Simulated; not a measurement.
Ligand exchange: SnH2(CH3)2 + C2H8O2Si2 → SnH(CH3)2(SiH3) + C2H6O2Si

Species: SnH2(CH3)2, singlet; C2H8O2Si2 `C=C[Si](O)(O)[SiH3]`, singlet; SnH(CH3)2(SiH3), singlet; C2H6O2Si `C=C[SiH](O)O`, singlet. The partners trade H for SiH3: Sn–H and Si–SiH3 bonds give way to Sn–SiH3 and Si–H.

Shapes, held fixed at every level: PBE0-D4/def2-TZVP. Flexible molecules stand in one conformer, not always the lowest. Programs: an electronic-structure code. Electronic energies: no zero-point or thermal term.

| level | kind | ΔE (kJ/mol) | less CCSD(T)/def2-TZVPP |
| --- | --- | --- | --- |
| r2SCAN-D4/def2-TZVPP | meta-GGA | -32.6 | +2.6 |
| B3LYP-D4/def2-TZVPP | global hybrid | -32.9 | +2.3 |
| PBE0-D4/def2-TZVPP | global hybrid | -31.7 | +3.5 |
| wB97X-V/def2-TZVPP | range-separated hybrid | -31.5 | +3.7 |
| MP2/def2-TZVPP | perturbation theory | -41.1 | -5.9 |
| CCSD/def2-TZVPP | coupled cluster or CI | -36.0 | -0.8 |
| CCSD(T)/def2-TZVPP | coupled cluster or CI | -35.2 | 0.0 |

The highest level, CCSD(T)/def2-TZVPP, gives ΔE = -35.2 kJ/mol; the levels span -41.1 to -31.5. The column of differences is taken from that level and isn't an error. No measured value is set beside it here. For atoms past krypton def2 sets carry core potentials with scalar relativity. Correlated rows may include outer-core shells of Sn, which these sets cover unevenly.

Timing: 22 timed runs behind this (inputs of 11 to 14 atoms) took 1.1 s to 2.3 min of wall time each (median 2.6 s), on 2 to 4 threads of various AMD EPYC, Arm Neoverse and Intel Xeon processors, plus one NVIDIA H100 GPU for 10 of the runs. The hosts and some GPUs were shared with other jobs. The program was a development build.
